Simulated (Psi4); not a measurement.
FGe, charge +1, singlet, geometry from GFN2-xTB (a state made from the parent by changing its charge); WB97X-V/def2-TZVP (Psi4).

The Psi4 input:
```
memory 2 GB

molecule {
1 1
F    -0.00000000   -0.00000000   -1.32970099
Ge    0.00000000    0.00000000    0.37397840
}

set {
  basis def2-tzvp
  scf_type pk
  puream true
  d_convergence 1e-8
  dft_radial_points 99
  dft_spherical_points 590
}

energy('wb97x-v')
print_variables()
```

It wrote (shortened):

```
   => Loading Basis Set <=

    Name: DEF2-TZVP
    Role: ORBITAL
    Keyword: BASIS

         ---------------------------------------------------------
                                   SCF
               by Justin Turney, Rob Parrish, Andy Simmonett
                          and Daniel G. A. Smith
                              RKS Reference
         ---------------------------------------------------------

  ==> Geometry <==

    Molecular point group: c2v
    Full point group: C_inf_v

    Geometry (in Angstrom), charge = 1, multiplicity = 1:

       Center              X                  Y                   Z               Mass
    ------------   -----------------  -----------------  -----------------  -----------------
         F            0.000000000000     0.000000000000    -1.355343898282    18.998403162730
         GE           0.000000000000     0.000000000000     0.348335491718    73.921177761000

  Running in c2v symmetry.

  Rotational constants: A = ************  B =      0.38427  C =      0.38427 [cm^-1]
  Rotational constants: A = ************  B =  11520.27179  C =  11520.27179 [MHz]
  Nuclear repulsion =   89.455232931449629

  Charge       = 1
  Multiplicity = 1
  Electrons    = 40
  Nalpha       = 20
  Nbeta        = 20

  ==> Algorithm <==

  SCF Algorithm Type is PK.
  DIIS enabled.
  MOM disabled.
  Fractional occupation disabled.
  Guess Type is SAD.
  Energy threshold   = 1.00e-06
  Density threshold  = 1.00e-08
  Integral threshold = 1.00e-12

  ==> Primary Basis <==

  Basis Set: DEF2-TZVP
    Blend: DEF2-TZVP
    Number of shells: 27
    Number of basis functions: 79
    Number of Cartesian functions: 91
    Spherical Harmonics?: true
    Max angular momentum: 3

  ==> DFT Potential <==

   => LibXC <=

    Version 7.1.2
    S. Lehtola, C. Steigemann, M. J. T. Oliveira, and M. A. L. Marques,  SoftwareX 7, 1–5 (2018) (10.1016/j.softx.2017.11.002)

   => Composite Functional: WB97X-V <=

    wB97X-V Hyb-GGA Exchange-Correlation Functional

    N. Mardirossian and M. Head-Gordon,  Phys. Chem. Chem. Phys. 16, 9904–9924 (2014) (10.1039/C3CP54374A)

    Deriv               =              1
    GGA                 =           TRUE
    Meta                =          FALSE

    Exchange Hybrid     =           TRUE
    MP2 Hybrid          =          FALSE

   => Exchange-Correlation Functionals <=

    1.0000   wB97X-V range-separated functional

   => Exact (HF) Exchange <=

    0.8330            HF,LR [omega = 0.3000]
    0.1670               HF

   => LibXC Density Thresholds  <==

    XC_HYB_GGA_XC_WB97X_V:  1.00E-14

   => VV10 Non-Local Parameters <=

    VV10 B              =     6.0000E+00
    VV10 C              =     1.0000E-02

   => Molecular Quadrature <=

    Radial Scheme          =       TREUTLER
    Pruning Scheme         =           NONE
    Nuclear Scheme         =       TREUTLER

    Blocking Scheme        =         OCTREE
    BS radius alpha        =              1
    Pruning alpha          =              1
    Radial Points          =             99
    Spherical Points       =            590
    Total Points           =         109684
    Total Blocks           =            889
    Max Points             =            256
    Max Functions          =             78
    Weights Tolerance      =       1.00E-15

  ==> Integral Setup <==

  Using in-core PK algorithm.
   Calculation information:
      Number of atoms:                   2
      Number of AO shells:              27
      Number of primitives:             58
      Number of atomic orbitals:        91
      Number of basis functions:        79

      Integral cutoff                 1.00e-12
      Number of threads:                 1

  Performing in-core PK
  Using 14983140 doubles for integral storage.
  We computed 67955 shell quartets total.
  Whereas there are 71631 unique shell quartets.

  Computing range-separated integrals for PK
  We computed 67955 wK shell quartets total.
  Whereas there are 71631 wK unique shell quartets.

  ==> DiskJK: Disk-Based J/K Matrices <==

    J tasked:                  Yes
    K tasked:                  Yes
    wK tasked:                 Yes
    Omega:               3.000E-01
    Schwarz Cutoff:          1E-12

  Minimum eigenvalue in the overlap matrix is 8.2903244570E-03.
  Reciprocal condition number of the overlap matrix is 2.0674125174E-03.
    Using symmetric orthogonalization.

  ==> Pre-Iterations <==

  SCF Guess: Superposition of Atomic Densities via on-the-fly atomic UHF (no occupation information).

   -------------------------
    Irrep   Nso     Nmo
   -------------------------
     A1        35      35
     A2         8       8
     B1        18      18
     B2        18      18
   -------------------------
    Total      79      79
   -------------------------

  ==> Iterations <==

                        Total Energy        Delta E     RMS |[F,P]|

   @RKS iter SAD: -2172.74350314929552   -2.17274e+03   0.00000e+00
   @RKS iter   1: -2175.27560036488967   -2.53210e+00   6.36014e-02 ADIIS/DIIS
   @RKS iter   2: -2174.84990834821565    4.25692e-01   8.26438e-02 ADIIS/DIIS
   @RKS iter   3: -2176.37735132137686   -1.52744e+00   2.90534e-03 ADIIS/DIIS
   @RKS iter   4: -2176.37854636839074   -1.19505e-03   1.64566e-03 ADIIS/DIIS
   @RKS iter   5: -2176.37996620923741   -1.41984e-03   2.43878e-04 ADIIS/DIIS
   @RKS iter   6: -2176.38000997213658   -4.37629e-05   3.20290e-05 DIIS
   @RKS iter   7: -2176.38001200070312   -2.02857e-06   9.77746e-06 DIIS
   @RKS iter   8: -2176.38001215904706   -1.58344e-07   2.27997e-06 DIIS
   @RKS iter   9: -2176.38001217343435   -1.43873e-08   2.55438e-07 DIIS
   @RKS iter  10: -2176.38001217364263   -2.08274e-10   5.21996e-08 DIIS
   @RKS iter  11: -2176.38001217364672   -4.09273e-12   3.84425e-09 DIIS
  Energy and wave function converged.

  ==> Post-Iterations <==

   Electrons on quadrature grid:
      Ntotal   =   39.9999998595 ; deviation = -1.405e-07

    Orbital Energies [Eh]
    ---------------------

    Doubly Occupied:

       1A1  -398.943270     2A1   -50.184835     1B2   -44.698016
       1B1   -44.698016     3A1   -44.694584     4A1   -25.018055
       5A1    -6.688824     2B1    -4.863280     2B2    -4.863280
       6A1    -4.853474     7A1    -1.696171     8A1    -1.690118
       1A2    -1.690118     3B2    -1.682877     3B1    -1.682877
       9A1    -1.547463    10A1    -0.920076     4B1    -0.797626
       4B2    -0.797626    11A1    -0.740697

    Virtual:

       5B1    -0.283868     5B2    -0.283868    12A1    -0.160423
      13A1     0.038960     2A2     0.038960    14A1     0.069694
       6B2     0.090321     6B1     0.090321    15A1     0.121571
       7B2     0.148899     7B1     0.148899    16A1     0.221011
      17A1     0.470642     8B2     0.541570     8B1     0.541570
       9B2     0.695228     9B1     0.695228    18A1     0.696284
       3A2     0.696285    19A1     0.802258    20A1     0.821703
       4A2     0.821705    10B1     0.836562    10B2     0.836562
      21A1     0.856709    11B2     0.947544    11B1     0.947544
      22A1     1.179321     5A2     1.879087    23A1     1.879101
      24A1     2.170674    12B2     2.208906    12B1     2.208906
      25A1     2.385644     6A2     2.385646    13B2     2.431410
      13B1     2.431410    26A1     2.578937    14B1     3.132573
      14B2     3.132573    27A1     3.348044    15B1     3.481969
      15B2     3.481969    28A1     3.797345    29A1     3.883681
      30A1     5.192302    16B1     6.715859    16B2     6.715859
      31A1     6.717644     7A2     6.717725    17B1     6.749035
      17B2     6.749035    32A1     6.795767    33A1     8.122124
       8A2     8.122149    18B2     8.359027    18B1     8.359027
      34A1     8.688220    35A1    56.617547

    Final Occupation by Irrep:
             A1    A2    B1    B2
    DOCC [    11,    1,    4,    4 ]
    NA   [    11,    1,    4,    4 ]
    NB   [    11,    1,    4,    4 ]

  @RKS Final Energy: -2176.38001217364672

   => Energetics <=

    Nuclear Repulsion Energy =             89.4552329314496291
    One-Electron Energy =               -3199.1156131599368564
    Two-Electron Energy =                1002.2585956215023089
    DFT Exchange-Correlation Energy =     -69.1490390878358454
    Empirical Dispersion Energy =           0.0000000000000000
    VV10 Nonlocal Energy =                  0.1708115211738953
    Total Energy =                      -2176.3800121736462643

Computation Completed

Properties will be evaluated at   0.000000,   0.000000,   0.000000 [a0]

Properties computed using the SCF density matrix

 Multipole Moments:

 ------------------------------------------------------------------------------------
     Multipole            Electronic (a.u.)      Nuclear  (a.u.)        Total (a.u.)
 ------------------------------------------------------------------------------------

 L = 1.  Multiply by 2.5417464519 to convert [e a0] to [Debye]
 Dipole X            :          0.0000000            0.0000000            0.0000000
 Dipole Y            :          0.0000000            0.0000000            0.0000000
 Dipole Z            :          3.1367931           -1.9867812            1.1500119
 Magnitude           :                                                    1.1500119

 ------------------------------------------------------------------------------------

  Variable Map:
  ----------------------------------------------------------------------------
  "CURRENT ENERGY"              =>   -2176.380012173647
  "CURRENT REFERENCE ENERGY"    =>   -2176.380012173647
  "DD SOLVATION ENERGY"         =>       0.000000000000
  "DFT FUNCTIONAL TOTAL ENERGY" =>   -2176.380012173646
  "DFT TOTAL ENERGY"            =>   -2176.380012173646
  "DFT VV10 ENERGY"             =>       0.170811521174
  "DFT XC ENERGY"               =>     -69.149039087836
  "GRID ELECTRONS ALPHA"        =>      19.999999929765
  "GRID ELECTRONS BETA"         =>      19.999999929765
  "GRID ELECTRONS TOTAL"        =>      39.999999859530
  "NUCLEAR REPULSION ENERGY"    =>      89.455232931450
  "ONE-ELECTRON ENERGY"         =>   -3199.115613159937
  "PCM POLARIZATION ENERGY"     =>       0.000000000000
  "PE ENERGY"                   =>       0.000000000000
  "SCF ITERATION ENERGY"        =>   -2176.380012173647
  "SCF ITERATIONS"              =>      11.000000000000
  "SCF TOTAL ENERGY"            =>   -2176.380012173647
  "TWO-ELECTRON ENERGY"         =>    1002.258595621502
  "XC GRID RADIAL POINTS"       =>      99.000000000000
  "XC GRID SPHERICAL POINTS"    =>     590.000000000000
  "XC GRID TOTAL POINTS"        =>  109684.000000000000

  Array Variable Map:
  ----------------------------------------------------------------------------
  "CURRENT DIPOLE"              =>       0.000000000000 ... 1.150011862675 1 by 3
  "SCF DIPOLE"                  =>       0.000000000000 ... 1.150011862675 1 by 3
  "SCF TOTAL ENERGIES"          =>   -2172.743503149296 ... -2176.380012173647 1 by 12
```
